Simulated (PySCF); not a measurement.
Job file and geometry (Å, from GFN2-xTB) of an NMR shielding run on SMILES COC1=C(C)[Si@@H](F)[SiH2]1, C$_{4}$H$_{9}$FOSi$_{2}$, GIAO PBE0/pcSseg-1 NMR shielding, non-relativistic, gas phase (PySCF); density fitting, a coarse starting grid and PySCF grid level 2 are the driver's defaults:

```
$ OMP_NUM_THREADS=1 python probes_run.py task.json out

{"job": {"kind": "nmr", "xc": "PBE0", "basis": "pcSseg-1"}, "charge": 0, "multiplicity": 1}
C      2.117090    -0.057965    -1.573312
O      1.059403    -0.750799    -0.964691
C      0.226446    -0.006459    -0.190801
C     -0.833133    -0.529489     0.473888
C     -1.249629    -1.961533     0.464717
Si    -1.605048     0.966492     1.334952
F     -1.513539     0.898574     2.958180
Si     0.215391     1.862761     0.220747
H      2.672236    -0.791066    -2.157105
H      1.746194     0.730202    -2.236172
H      2.780790     0.389968    -0.826782
H     -2.253498    -2.062775     0.050678
H     -0.560301    -2.556477    -0.131130
H     -1.271471    -2.354924     1.481364
H     -3.038454     1.187816     1.180344
H      1.448937     2.331742     0.871510
H      0.051587     2.715962    -0.966297
```

**Question.** Write the output of this run.

**Answer.** 
```
coarse grid: 15344 points
cycle   1  E = -911.0854746674  dE =  9.213e-01  |g| = 7.296e-01  |ddm| = 3.814e+00
cycle   2  E = -910.9612738758  dE =  1.242e-01  |g| = 1.124e+00  |ddm| = 1.730e+00
cycle   3  E = -911.1831438262  dE = -2.219e-01  |g| = 7.724e-02  |ddm| = 1.152e+00
cycle   4  E = -911.1838641208  dE = -7.203e-04  |g| = 4.614e-02  |ddm| = 1.021e-01
cycle   5  E = -911.1843271311  dE = -4.630e-04  |g| = 1.556e-02  |ddm| = 5.584e-02
cycle   6  E = -911.1843818399  dE = -5.471e-05  |g| = 4.799e-03  |ddm| = 1.965e-02
cycle   7  E = -911.1843876332  dE = -5.793e-06  |g| = 1.101e-03  |ddm| = 6.135e-03
final grid: 139848 points
cycle   8  E = -911.2460315816  dE = -2.390e-05  |g| = 1.112e-02  |ddm| = 2.571e-02
cycle   9  E = -911.2460009171  dE =  3.066e-05  |g| = 1.675e-02  |ddm| = 1.979e-02
cycle  10  E = -911.2460560818  dE = -5.516e-05  |g| = 2.002e-03  |ddm| = 1.287e-02
cycle  11  E = -911.2460569934  dE = -9.116e-07  |g| = 3.316e-04  |ddm| = 2.028e-03
cycle  12  E = -911.2460570147  dE = -2.129e-08  |g| = 1.562e-04  |ddm| = 4.792e-04
cycle  13  E = -911.2460570207  dE = -6.069e-09  |g| = 2.410e-05  |ddm| = 1.594e-04
cycle  14  E = -911.2460570208  dE = -1.012e-10  |g| = 9.941e-06  |ddm| = 3.224e-05
converged SCF energy = -911.2460570208

GIAO shielding tensors (ppm)
atom      isotropic    diamagn.    paramagn.     s11        s22        s33       span
  0 C      126.674     245.710    -119.035     94.455    102.771    182.797     88.342
  1 O      194.331     400.015    -205.685     29.920    260.055    293.017    263.098
  2 C        1.998     262.088    -260.091    -81.317      7.545     79.765    161.082
  3 C       33.019     266.757    -233.738    -55.073     28.889    125.241    180.314
  4 C      170.856     245.830     -74.974    150.458    175.846    186.265     35.807
  5 Si     346.775     879.145    -532.370    281.134    318.349    440.842    159.708
  6 F      376.576     467.132     -90.556    343.465    373.027    413.236     69.771
  7 Si     408.486     882.963    -474.477    352.423    397.738    475.298    122.875
  8 H       27.693      28.491      -0.798     23.876     25.858     33.346      9.470
  9 H       27.798      30.053      -2.254     24.448     26.193     32.754      8.306
 10 H       27.680      30.106      -2.425     24.429     26.012     32.600      8.171
 11 H       30.131      28.721       1.410     25.941     28.074     36.377     10.437
 12 H       29.127      30.575      -1.448     23.763     30.105     33.512      9.750
 13 H       29.937      28.694       1.243     25.585     28.232     35.994     10.410
 14 H       25.823      28.927      -3.103     22.266     24.812     30.392      8.126
 15 H       26.643      30.110      -3.468     23.534     25.088     31.305      7.771
 16 H       26.762      30.052      -3.289     23.447     25.366     31.474      8.027
```

**Question.** Turn these shieldings into chemical shifts. Scale: 13C (σ = 186.93 ppm), 29Si (σ = 349.16 ppm), 1H (σ = 31.72 ppm) against TMS; H2O for 17O (σ = 336.08 ppm); CFCl3 for 19F (σ = 170.95 ppm) (reference shieldings calculated alike).

**Answer.** Averaging equivalent atoms: C 2: 184.9; C 3: 153.9; C 0: 60.3; C 4: 16.1; O 1: 141.7; Si 5: 2.4; Si 7: -59.3; F 6: -205.6; H 14: 5.89; H 15: 5.07; H 16: 4.95; H 8/9/10: 3.99; H 11/12/13: 1.99 ppm. Unscaled 19F shifts against computed CFCl3 carry errors that often reach 10 to 50 ppm. Experimental scales use liquid or dissolved standards, which lie at an offset from isolated H2O (liquid H2O: subtract about 36 ppm).

Size and cost of the density-fitted run: 195 basis functions, 57 s wall time on 1 thread of an Arm Neoverse N1, shared host; peak memory 0.8 GiB.
